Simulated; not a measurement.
`F[C@H]1O[Si@H]1[GeH3]` + H–F → `[F][GeH3]` + `FC1O[SiH2]1` at 298.15 K and 1 bar (cleavage of the Ge–Si bond).

Calculated with an electronic-structure code (gas phase, PBE0-D4/def2-TZVP geometries, no zero-point term in ΔE). CCSD(T)/CBS is the MP2 limit (def2-TZVPP, def2-QZVPP) plus CCSD(T) − MP2 in def2-TZVPP, frozen cores. This one scheme is used for every species. For Ge outer-core shells are correlated without core-valence functions, which leaves a few kJ/mol of doubt a bond. Scalar relativity is left out up to krypton.

```tsv
species	CCSD(T)/CBS energy (Eh)	H − E (kJ/mol)	S (J/(mol·K))
`F[C@H]1O[Si@H]1[GeH3]`	-2581.18463	167.0	363.3
H–F	-100.39570	33.5	173.6
`[F][GeH3]`	-2177.72589	78.1	252.0
`FC1O[SiH2]1`	-503.86425	118.2	284.4
```

H − E and S are ideal-gas, rigid-rotor, harmonic terms from PBE0-D4/def2-TZVP, for one conformer and one mirror image of each species. 1 Eh = 2625.50 kJ/mol, R = 8.31446 J/(mol·K).

Question: By hand: ΔE, ΔH, ΔS and ΔG.

Answer: ΔE = (-2177.72589) + (-503.86425) − (-2581.18463) − (-100.39570) = -0.00981 Eh = -25.8 kJ/mol. Δ(H − E) = 78.1 + 118.2 − 167.0 − 33.5 = -4.2, so ΔH = -30.0 kJ/mol. ΔS = 252.0 + 284.4 − 363.3 − 173.6 = -0.5 J/(mol·K). ΔG = -30.0 − 298.15 × (-0.5)/1000 = -29.9 kJ/mol.

Question: By hand: the equilibrium constant, and the temperature at which ΔG would vanish if ΔH and ΔS stayed fixed.

Answer: log₁₀ K = −ΔG/(RT ln 10) = 5.2. ΔG = 0 at ΔH/ΔS = 60000 K, far beyond where these terms or the molecules hold.

The number of gas molecules stays the same, so ΔS is small and ΔH decides. A doubt of 5 kJ/mol in ΔE shifts log₁₀ K by 0.9 here. Other conformers and mirror images would add mixing entropy, several J/(mol·K) or more a flexible species. These are equilibria of isolated gas molecules and say nothing of rates. Largest T1 diagnostic: 0.015 (customary marks: 0.02 for closed shells, 0.045 for open ones).

Wall-clock times of runs on species here (2 to 10 atoms): CCSD(T)/def2-QZVPP single point, 0.75 s on 2 threads; MP2/def2-QZVPP single point (3 runs), 8.5 to 29 s each on 2 to 4 threads; PBE0-D4/def2-TZVP relaxation (4 runs), 0.76 to 77 s each on 2 to 4 threads; PBE0-D4/def2-TZVP vibrational analysis (4 runs), 1.2 s to 3 min each on 2 to 4 threads. The processor was Arm Neoverse V1 (where recorded). Some hosts were shared, so the times are rough. The program was a development build.
